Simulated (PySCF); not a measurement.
**Dipole moment and polarisability of `C#C[P@@]1(=O)C[C@@H]1C`**

Compound: C5H7OP.
Structure used (GFN2-xTB), in Å, numbered top down from 1:
```
atom  x, y, z in Å
C1     3.2394    0.4363    1.2212
C2     2.2290    0.0863    0.6740
P3     0.7954   -0.4244   -0.2057
O4     0.9483   -0.9008   -1.5847
C5    -0.4428   -1.0679    0.9439
C6    -0.6883    0.3942    0.4430
C7    -1.8443    0.6065   -0.4972
H8     4.1137    0.7407    1.7199
H9    -1.1245   -1.8101    0.5479
H10   -0.2409   -1.1856    1.9981
H11   -0.5818    1.1498    1.2122
H12   -1.7696   -0.0860   -1.3350
H13   -1.8400    1.6212   -0.8915
H14   -2.7942    0.4392    0.0117
```

Level: B3LYP/def2-SVPD (PySCF), static field, nuclei fixed, core orbitals frozen in the response. The polarisability tensor in these axes (au):

```
x   108.46   4.37   8.87
y     4.37  67.35   2.88
z     8.87   2.88  75.37
```

Q: Give the principal values, the mean and the anisotropy Δα = √{½[(α1 − α2)² + (α2 − α3)² + (α1 − α3)²]}.

A: Principal values 66.36, 73.58 and 111.24 au; mean 83.73 au = 12.41 Å³ = 13.80 × 10⁻⁴⁰ C²·m²/J; Δα = 41.74 au (50 % of the mean).

Q: What is the dipole moment, and where does it point?

A: (-0.61, 1.56, 3.90) D, 4.24 D in size, pointing from the negative to the positive side. Measured along this direction, the outermost atoms are O4 at the negative end and H11 at the positive end.

Q: Find the Langevin capture rate constant for O2+ (31.990 u) meeting this molecule (114.023 u), k = 2.342 × 10⁻⁹ cm³/s × √(α in Å³ / reduced mass in u).

A: The reduced mass is 24.98 u, so k = 1.65 × 10⁻⁹ cm³/s. The formula leaves out the permanent dipole, which adds to the capture rate.

Q: How large is μ²/3kT at 400 K beside α?

A: In Gaussian units μ²/3kT = 108.75 Å³ against 12.41 Å³, a ratio of 8.77; the Debye molar polarisation (4π/3)N_A(α + μ²/3kT) is 305.6 cm³/mol, leaving out the vibrational part.

Q: What are the principal values of the traceless quadrupole moment, Θ = ½Σq(3rr − r²1), about the centre of nuclear charge?

A: -12.75, -0.88, 13.63 D·Å. The values depend on the origin, since the dipole doesn't vanish. The electronic extent ⟨r²⟩ about the same centre is 932 bohr², a root-mean-square distance of 2.09 Å for the 60 electrons.

Q: What molar refraction does this α imply?

A: Lorentz–Lorenz: R = (4π/3)N_A α = 2.5225 cm³/(mol·Å³) × 12.41 Å³ = 31.3 cm³/mol, in the limit of long wavelengths.

Q: Form Σ f/ω² (atomic units) for the 8 lowest TDDFT singlets, given as eV and f, and set it beside the mean polarisability, which is this sum over all singlets: 4.97, 0.0004; 5.40, 0.1042; 6.05, 0.0061; 6.11, 0.0236; 6.21, 0.0032; 6.35, 0.0078; 6.38, 0.0033; 6.41, 0.0016.

A: They add up to 3.54 au, 4.2 % of the 83.73 au; the largest single term is 2.64 au, from the state at 5.40 eV. Terms in order: 0.01, 2.64, 0.12, 0.47, 0.06, 0.14, 0.06, 0.03 au. Higher excitations give the rest. The strengths listed sum to 0.150.

Isolated species at its GFN2-xTB geometry, gas phase.

Timing: the TDDFT B3LYP/def2-SVPD run behind this (14 atoms in its input) needed 32 s (wall time) on one thread of Arm Neoverse V1, with a peak memory of 0.81 GiB. The host was shared with other jobs, which can slow a run.
